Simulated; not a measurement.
Th, 90 electrons, occupied as [Rn] 6d2 7s1.75 7p0.25 (fractional occupations, a model configuration).

Method: Dirac Kohn-Sham, PBEsol, spin-unpolarised, spherical densities, point nucleus; open shells fill j = l - 1/2 first; computed with a radial shooting solver on a logarithmic mesh with Libxc functionals.

Energy parts (hartree):
part                       energy
total                 -26529.8960
kinetic                32177.6374
electron-nucleus      -68183.6636
Hartree                 9928.9890
exchange-correlation    -452.8588

Orbitals (lengths in bohr, moments of r in powers of bohr; r(max) is where P^2 peaks; r(90%) holds 90 % of the orbital's charge):
orbital  occ.  eigenvalue (hartree)    r(max)  r(90%)       <r^4>   <1/r>
1s1/2       2             -4034.387  0.008437  0.0260   2.197e-07   118.3
2s1/2       2             -747.2718   0.05017  0.0923  0.00003017   29.75
2p1/2       2             -719.9415   0.03601  0.0801  0.00001739   29.64
2p3/2       4             -593.7773   0.04470  0.0933  0.00003173   22.21
3s1/2       2             -187.2306    0.1415   0.224    0.001076   10.84
3p1/2       2             -174.8478    0.1312   0.216   0.0009169   10.73
3p3/2       4             -145.9523    0.1485   0.241    0.001422   8.773
3d3/2       4             -126.2338    0.1144   0.216   0.0009061   8.677
3d5/2       6             -120.3063    0.1190   0.223    0.001029   8.273
4s1/2       2             -47.04559    0.3154   0.475     0.02215   4.639
4p1/2       2             -41.51421    0.3117   0.479     0.02272   4.525
4p3/2       4             -34.06340    0.3456   0.530     0.03403   3.849
4d3/2       4             -25.22081    0.3338   0.541     0.03631   3.667
4d5/2       6             -23.84346    0.3437   0.556     0.04067   3.525
4f5/2       6             -12.24152    0.2941   0.572     0.04572   3.248
4f7/2       8             -11.89037    0.2984   0.580     0.04835   3.195
5s1/2       2             -10.35741    0.6606   0.986      0.4168   2.039
5p1/2       2              -8.25261    0.6818    1.04      0.5090   1.925
5p3/2       4              -6.54172    0.7538    1.15      0.7691   1.678
5d3/2       4              -3.46952    0.8218    1.33       1.365   1.453
5d5/2       6              -3.21802    0.8458    1.37       1.546   1.401
6s1/2       2              -1.67878     1.414    2.18       9.960  0.8647
6p1/2       2              -1.07279     1.546    2.47       16.34  0.7649
6p3/2       4              -0.78423     1.734    2.81       27.30  0.6633
6d3/2       2              -0.12756     2.377    4.74       224.7  0.4230
6d5/2       0              -0.10851     2.488    5.03       285.9  0.3999
7s1/2    1.75              -0.16593     3.525    5.90       525.6  0.3103
7p1/2    0.25              -0.06550     4.411    7.88        1678  0.2369
7p3/2       0              -0.04298     5.065    9.27        3213  0.2022

The highest occupied level is 7p1/2 at -1.782 eV. The configuration is held as typed, so some empty levels lie below it. The density falls to 0.001 e/bohr^3 at r = 5.48 bohr.

Time and hardware: the run behind this needed 0.2 s of wall time on one thread of AMD EPYC 7R43. The host was shared, so the time is rough.
